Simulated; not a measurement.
Computed with an electronic-structure code on PBE0-D4/def2-TZVP structures; ΔE is electronic, products minus reactants. CCSD(T)/CBS adds triple-zeta CCSD(T) − MP2 to the extrapolated MP2 energy (def2 sets, frozen cores). DFT in def2-TZVPP. B3LYP here is the variant with VWN-RPA as its local correlation; programs differ in this. Each species was taken in one conformer, which may not be the lowest. Close contacts that the SMILES don't draw, and that count in the energies: H···Al 1.82 Å in `[AlH2][SiH2][O][AlH][SiH3]`.

Consider the cleavage of the Si–Al bond: `[AlH2][SiH2][O][AlH][SiH3]` + `OC(F)[SiH3]` → `FC([SiH3])O[SiH3]` + `[AlH2][O][SiH2][AlH2]`.

```tsv
level	ΔE (kcal/mol)	difference from CCSD(T)/CBS
PBE-D4	5.6	10.8
r2SCAN-D4	0.3	5.5
PBE0-D4	2.9	8.1
B3LYP-D4	-8.9	-3.7
ωB97X-V	-6.0	-0.8
ωB97M-V	-5.4	-0.2
B2PLYP	-10.8	-5.6
PBE	3.7	8.9
r2SCAN	0.0	5.2
PBE0	1.3	6.5
B3LYP	-12.1	-6.9
HF/def2-TZVPP	-26.3	-21.1
MP2/def2-TZVPP	-7.6	-2.4
SCS-MP2/def2-TZVPP	-11.5	-6.3
CCSD/def2-TZVPP	-9.0	-3.8
CCSD(T)/def2-TZVPP	-5.8	-0.6
HF/def2-QZVPP	-26.9	-21.7
MP2/def2-QZVPP	-7.5	-2.3
SCS-MP2/def2-QZVPP	-11.5	-6.3
HF/CBS(def2)	-27.0	-21.8
MP2/CBS(def2)	-7.0	-1.8
CCSD/CBS(def2)	-8.3	-3.1
CCSD(T)/CBS	-5.2	0
```

Largest T1 diagnostic among the species: 0.015.

The D4 term adds +3.2 kcal/mol with B3LYP and +1.6 kcal/mol with PBE0; it sums over pairs of atoms, weighted by their polarisabilities, and B3LYP, whose exchange is more repulsive, gets the larger term. From PBE to PBE0 (25 % exact exchange), in def2-TZVPP and without D4, ΔE moves by −2.4 kcal/mol.

CCSD(T)/CBS has its own doubt, a few kJ/mol and more with outer-core shells, so smaller differences from it don't rank the levels.

Wall-clock times of runs on species here (9 to 13 atoms): PBE-D4/def2-TZVPP single point (4 runs), 3 to 4.7 s each; B3LYP-D4/def2-TZVPP single point (4 runs), 4.9 to 11 s each; wB97X-V/def2-TZVPP single point (4 runs), 9.5 to 15 s each; wB97M-V/def2-TZVPP single point (4 runs), 13 to 22 s each; PBE0-D4/def2-TZVP relaxation (4 runs), 28 to 71 s each; CCSD(T)/def2-TZVPP single point (4 runs), 1.7 to 15 min each. They ran on 2 to 4 threads of Arm Neoverse V1 or Arm Neoverse V2 (where recorded). Some hosts were shared, and the program was a development build.
